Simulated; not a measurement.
Values are calculated unless marked as measured or tabulated.
The plutonium ion Pu4+, configuration [Rn] 5f4.

Code: a radial shooting solver on a logarithmic mesh with Libxc functionals. Model: non-relativistic Kohn-Sham, LDA (Slater exchange, Perdew-Zunger correlation), spin-polarised, spherical densities, point nucleus; open shells are filled with parallel spins first (spin-orbit coupling, left out, can overturn this in heavy ions); relativity is left out, which matters for an element this heavy.

Energy parts (hartree):
total: -26999.5606
kinetic: 26992.3469
electron-nucleus: -63922.3454
Hartree: 10369.4951
exchange-correlation: -439.0571

Orbitals (lengths in bohr, moments of r in powers of bohr; r(max) is where P^2 peaks; r(90%) holds 90 % of the orbital's charge):
orbital,occ.,eigenvalue (hartree),r(90%),<r^4>,r(max),<r^2>
1s down,1,-3859.708,0.0286,3.010e-07,0.01069,0.0003459
1s up,1,-3859.708,0.0286,3.010e-07,0.01069,0.0003459
2s up,1,-673.6702,0.103,0.00004693,0.05778,0.005302
2s down,1,-673.6678,0.103,0.00004693,0.05778,0.005302
2p up,3,-652.4568,0.0914,0.00002903,0.04469,0.003889
2p down,3,-652.4554,0.0914,0.00002903,0.04469,0.003889
3s up,1,-172.1025,0.243,0.001500,0.1560,0.03185
3s down,1,-172.0799,0.243,0.001500,0.1560,0.03185
3p up,3,-161.6450,0.235,0.001297,0.1460,0.02901
3p down,3,-161.6240,0.235,0.001297,0.1460,0.02901
3d up,5,-142.0440,0.211,0.0008241,0.1137,0.02190
3d down,5,-142.0279,0.211,0.0008240,0.1136,0.02190
4s up,1,-44.98775,0.506,0.02866,0.3393,0.1423
4s down,1,-44.97522,0.506,0.02864,0.3394,0.1423
4p up,3,-40.12568,0.510,0.02933,0.3357,0.1425
4p down,3,-40.11263,0.510,0.02930,0.3357,0.1424
4d up,5,-31.03400,0.516,0.03014,0.3227,0.1406
4d down,5,-31.01944,0.516,0.03009,0.3227,0.1405
4f up,7,-18.40414,0.516,0.02987,0.2723,0.1307
4f down,7,-18.38410,0.515,0.02979,0.2723,0.1306
5s up,1,-11.04011,1.03,0.4903,0.6934,0.5928
5s down,1,-10.96010,1.02,0.4878,0.6926,0.5911
5p up,3,-9.12792,1.08,0.5884,0.7133,0.6439
5p down,3,-9.04456,1.07,0.5855,0.7123,0.6420
5d up,5,-5.76604,1.21,0.9354,0.7629,0.7924
5d down,5,-5.67674,1.21,0.9341,0.7615,0.7909
6s up,1,-2.75021,2.21,10.50,1.457,2.737
6s down,1,-2.69136,2.23,10.90,1.465,2.786
6p up,3,-2.17538,2.45,15.62,1.578,3.312
6p down,3,-2.12710,2.48,16.34,1.590,3.385
5f up,4,-1.90737,1.75,4.063,0.9202,1.510
5f down,0,-1.82048,1.78,4.343,0.9192,1.547

The highest occupied level is 5f up at -51.902 eV. Spin moment in Bohr magnetons: 4. Virial ratio -V/T = 2.00027. The density falls to 0.001 e/bohr^3 at r = 3.42 bohr. The electron density at the nucleus is 5.992e+05 e/bohr^3.

The run behind this took 0.27 s of wall time on one thread (processor not recorded).
